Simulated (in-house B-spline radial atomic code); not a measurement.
Ionisation energies along the 69-electron series, configuration [Xe] 4f14 5d1, as differences of self-consistent energies. NIST's values go from ground level to ground level; the uncertainty of those that are theory runs from under 0.1 % in few-electron ions to several per cent in heavy many-electron ones. Computed with a radial B-spline atomic code at the basis-set limit: non-relativistic Hartree-Fock, average of the configuration, point nuclei.

This level leaves out relativity, spin-orbit splitting included, which matters for heavy ions.

```csv
ion,configuration after,ionisation energy (eV),IE/(q+1)² (eV),-ε less Coulomb ΔSCF (eV),tabulated value (eV),tabulated kind,computed minus tabulated (eV)
Fr18+,[Xe] 4f14,398.8,1.1047,0.50824,400,tabulated theory,-1.2
Ra19+,[Xe] 4f14,?,?,?,?,tabulated theory,?
Ac20+,[Xe] 4f14,?,?,?,?,tabulated theory,?
Th21+,[Xe] 4f14,505.0,1.0433,0.523,508,tabulated theory,-3.0
Pa22+,[Xe] 4f14,542.7,1.0259,0.52764,546,tabulated theory,-3.3
U23+,[Xe] 4f14,581.5,1.0096,0.53214,585,tabulated theory,-3.5
Np24+,[Xe] 4f14,621.5,0.99445,0.53654,626,tabulated theory,-4.5
Pu25+,[Xe] 4f14,662.7,0.98029,0.54082,668,tabulated theory,-5.3
```

(1) Fill in the row of Ra19+.

(2) Fill in the row of Ac20+.

Answers

(1) ionisation energy (eV): 433.0; IE/(q+1)² (eV): 1.0826; -ε less Coulomb ΔSCF (eV): 0.51332; tabulated value (eV): 435; computed minus tabulated (eV): -2.0.

(2) ionisation energy (eV): 468.4; IE/(q+1)² (eV): 1.0622; -ε less Coulomb ΔSCF (eV): 0.51823; tabulated value (eV): 470; computed minus tabulated (eV): -1.6.

Cost: 16 timed runs behind this took 0.06 to 0.14 s of wall time each (median 0.11 s), on one thread (processor not recorded).
